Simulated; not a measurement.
Species: B V. Configuration: 1s1.

All-electron calculation, non-relativistic Kohn-Sham, Wu-Cohen GGA, spin-polarised, spherical densities, point nucleus; open shells are filled with parallel spins first. Program: a radial shooting solver on a logarithmic mesh with Libxc functionals.

Energy parts (Ry):
total: -24.88741
kinetic: 24.87486
electron-nucleus: -49.87352
Hartree: 3.10945
exchange-correlation: -2.99820

Orbitals (lengths in bohr, moments of r in powers of bohr):
| orbital | occ. | eigenvalue (Ry) | <1/r> |
|---|---|---|---|
| 1s up | 1 | -22.63614 | 4.987 |

The highest occupied level is 1s up at -307.98 eV. The spin density at the nucleus is 39.95 e/bohr^3 (1s 39.95), a Fermi contact field of 2.09e+03 T. Summed over all electrons, <r^2> = 0.1220 bohr^2, which gives a Langevin (diamagnetic) susceptibility term of -0.0966 x 10^-6 cm^3/mol.

Time and hardware: the run behind this needed 0.03 s of wall time on one thread (processor not recorded).
